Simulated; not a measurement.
Reactions of CH₄TeZn, SMILES `[CH3][Zn][TeH]`.

Computed with an electronic-structure code on PBE0-D4/def2-TZVP structures; ΔE is electronic, products minus reactants. CBS: MP2 limit from def2 TZ/QZ plus the TZ coupled-cluster correction, frozen cores. This one scheme is used for every species, atoms too. DFT in def2-TZVPP. No spin–orbit coupling; open shells (•) take unrestricted orbitals. Spin–orbit coupling would lower the free atoms: a little for C; strongly for Te. Elements past krypton have def2 core potentials. Bonds to Ge, Te, Zn are less sure, by a few kJ/mol each and by 10 to 20 or more in all where they break to atoms, as the def2 sets lack core-valence functions. Scalar relativity is left out up to krypton. One conformer a species, not always the lowest.

| reaction | PBE-D4 (kJ/mol) | CCSD(T)/CBS(def2) (kJ/mol) |
| --- | --- | --- |
| `[CH3][Zn][TeH]` + `[F][GeH2][Cl]` → `[CH3][Zn][Te][GeH2][F]` + HCl | -12 | -15 |
| `[CH3][Zn][TeH]` + `N=CO` → `[CH3][Zn][O]C=N` + H₂Te | 79 | 80 |
| `[CH3][Zn][TeH]` + H₂ → H₂Te + `[CH3][ZnH]` | 106 | 117 |
| `[CH3][Zn][TeH]` + trimethylsilanol → `[CH3][Zn][O][Si](C)(C)C` + H₂Te | 58 | 55 |
| `[CH3][Zn][TeH]` → C• + 4 H• + Te• + Zn (atom) | 1975 | 1970 |
| `[CH3][Zn][TeH]` + `CCl` → `ClC[TeH]` + `[CH3][ZnH]` | 169 | 180 |

Largest T1 diagnostic: 0.017, for Zn (atom).

Wall-clock times of runs on species here: PBE0-D4/def2-TZVP vibrational analysis (12 runs), 0.15 s to 2.9 min each. They ran on 2 to 4 threads of various AMD EPYC and Arm Neoverse processors (where recorded), plus one NVIDIA H100 GPU for 2 of the runs. Some shared hosts and GPUs; development build.
